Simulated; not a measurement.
Reactions of C$_{3}$H$_{7}$BOS, SMILES `CBCC(O)=S`.

Program: an electronic-structure code. Geometries: PBE0-D4/def2-TZVP. ΔE: electronic, gas phase. CCSD(T)/CBS adds triple-zeta CCSD(T) − MP2 to the extrapolated MP2 energy (def2 sets, frozen cores). This one scheme is used for every species. DFT in def2-TZVPP. Triplets are unrestricted, without spin–orbit coupling. def2 core potentials past Kr. For Se, Te outer-core shells are correlated without core-valence functions, which leaves a few kJ/mol of doubt a bond. Scalar relativity is left out up to krypton. One conformer a species, not always the lowest. Close contacts that the SMILES don't draw, and that count in the energies: S···B 2.15 Å in `CBCS`.

| reaction | ωB97M-V (kcal/mol) | CCSD(T)/CBS(def2) (kcal/mol) |
| --- | --- | --- |
| `CBCC(O)=S` + CH₃SH → `CSC(O)=S` + `CBC` | -3.4 | -3.6 |
| `CBCC(O)=S` + H₂S → `CBCS` + `OC=S` | 6.0 | 5.7 |
| `CBCC(O)=S` + H₂ → `CC(O)=S` + `BC` | -7.3 | -7.1 |
| `CBCC(O)=S` + H₂Te → `OC(=S)[TeH]` + `CBC` | 5.5 | 2.9 |
| `CBCC(O)=S` + `O[SiH](O)F` → `CBO[SiH](O)F` + `CC(O)=S` | -36.6 | -36.4 |
| `CBCC(O)=S` + `OC=[Se]` → `CBOC=[Se]` + `CC(O)=S` | -33.1 | -33.7 |
| `CBCC(O)=S` + NH₃ → `NCC(O)=S` + `BC` | 16.2 | 16.9 |
| `CBCC(O)=S` → `[CH2]` (triplet) + `BCC(O)=S` | 118.5 | 117.5 |
| `CBCC(O)=S` + CH₃SH → `CBCSC` + `OC=S` | 7.2 | 6.8 |
| `CBCC(O)=S` + `BSB` → `BSBC` + `BCC(O)=S` | 0.9 | 0.9 |

Largest T1 diagnostic: 0.018, for `OC=S`.

Wall-clock times of runs on species here (2 to 14 atoms): PBE0-D4/def2-TZVPP single point (23 runs), 0.05 to 6.5 s each; PBE0-D4/def2-TZVP vibrational analysis (17 runs), 0.15 s to 3.9 min each. They ran on 2 to 4 threads of various AMD EPYC, Arm Neoverse and Intel Xeon processors (where recorded). Some hosts were shared, and the program was a development build.
